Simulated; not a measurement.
A set of 12 reactions (ligand exchange), with CCSD(T)/CBS values in kJ/mol:

```tsv
reaction	ΔE
`FC(F)(F)C[O][Ti]([F])([F])[F]` + H₂Se → `[F][Ti]([F])([F])[SeH]` + `OCC(F)(F)F`	37.7
`O=C([SiH3])S[SiH3]` + `B1CN1` → `[SiH3]N1BC1` + `O=C([SiH3])S`	-9.0
`B[Se][SiH2][SiH3]` + NH₃ → `N[SiH2][SiH3]` + `B[SeH]`	24.7
`B[Si](F)(F)F` + H₂S → `F[Si](F)(F)S` + BH₃	-74.7
`[NH2][SnH2][OH]` + HBr → `[NH2][SnH2][Br]` + H₂O	-91.5
`[SiH3][Al]1[CH2][O]1` + NH₃ → `[NH2][Al]1[CH2][O]1` + SiH₄	-64.9
`B[CH]([AlH2])BN` + `C[SiH](N)Cl` → `C[SiH](Cl)[NH][AlH2]` + `BCBN`	-51.2
`BC1(O)CC1` + `O[SiH2]F` → `BO[SiH2]F` + `OC1CC1`	-103.1
`[SiH3][Al]([Cl])[Cl]` + `C[SeH]` → `C[Se][Al]([Cl])[Cl]` + SiH₄	-108.0
`C=[C]([AlH2])[GeH3]` + `C[SiH2]BN` → `C[SiH2]B[NH][AlH2]` + `C=[CH][GeH3]`	-58.2
`NBOCF` + `[SH][GeH3]` → `NB[S][GeH3]` + `OCF`	43.5
`[AlH2][BH]Cl` + `O[SiH2][SiH3]` → `[SiH3][SiH2]OBCl` + `[AlH3]`	-170.1
```

Gas-phase electronic energies from the program, PBE0-D4/def2-TZVP geometries. CBS: MP2 limit from def2 TZ/QZ plus the TZ coupled-cluster correction, frozen cores. This one scheme is used for every species. DFT in def2-TZVPP. def2 core potentials past Kr. For Br, Ge, Se, Sn, Ti outer-core shells are correlated without core-valence functions, which leaves a few kJ/mol of doubt a bond. Scalar relativity is left out up to krypton. One conformer a species, not always the lowest.

Task: Give the mean, mean absolute and largest difference (level minus CCSD(T)/CBS, kJ/mol) for: PBE0-D4, ωB97M-V, B2PLYP, r2SCAN, PBE0, HF/def2-TZVPP, SCS-MP2/def2-TZVPP, CCSD/def2-TZVPP, HF/def2-QZVPP, MP2/def2-QZVPP, SCS-MP2/def2-QZVPP, HF/CBS(def2), MP2/CBS(def2), CCSD/CBS(def2). (An estimate is asked.)

Result: Computed: 
```tsv
level	mean	mean absolute	largest
PBE0-D4	4.6	6.6	14.6
ωB97M-V	-0.6	3.3	-7.6
B2PLYP	-2.2	4.8	-9.4
r2SCAN	1.7	3.8	11.5
PBE0	4.6	6.9	13.8
HF/def2-TZVPP	-11.0	16.6	-51.1
SCS-MP2/def2-TZVPP	-3.8	5.9	-11.6
CCSD/def2-TZVPP	-1.0	5.7	-11.2
HF/def2-QZVPP	-11.2	17.1	-52.0
MP2/def2-QZVPP	-3.1	4.7	-10.6
SCS-MP2/def2-QZVPP	-4.1	5.1	-11.8
HF/CBS(def2)	-11.2	17.2	-52.2
MP2/CBS(def2)	-3.2	5.7	-12.2
CCSD/CBS(def2)	-1.4	3.2	-9.3
```

The largest T1 diagnostic in the set is 0.023, for `[F][Ti]([F])([F])[SeH]` (customary mark 0.02).

CCSD(T)/CBS is a level of theory with its own doubt, and the functionals carry their triple-zeta basis error, so these figures describe this set and don't rank the functionals.

Wall times of runs on species here (2 to 14 atoms): PBE0-D4/def2-TZVPP single point (46 runs), 0.2 to 8 s each on 2 to 4 threads, plus one NVIDIA H100 GPU for one of the runs; CCSD(T)/def2-QZVPP single point (11 runs), 1.4 s to 8.6 min each on 2 threads, plus one NVIDIA H100 GPU for one of the runs; PBE0-D4/def2-TZVP relaxation (46 runs), 0.6 s to 1.8 min each on 2 to 4 threads, plus one NVIDIA H100 GPU for 2 of the runs; PBE0-D4/def2-TZVP vibrational analysis (37 runs), 0.8 s to 3.5 min each on 2 to 4 threads, plus one NVIDIA H100 GPU for 2 of the runs. They ran on various AMD EPYC, Arm Neoverse and Intel Xeon processors (where recorded). Some hosts and some GPUs were shared with other jobs. The program was a development build.
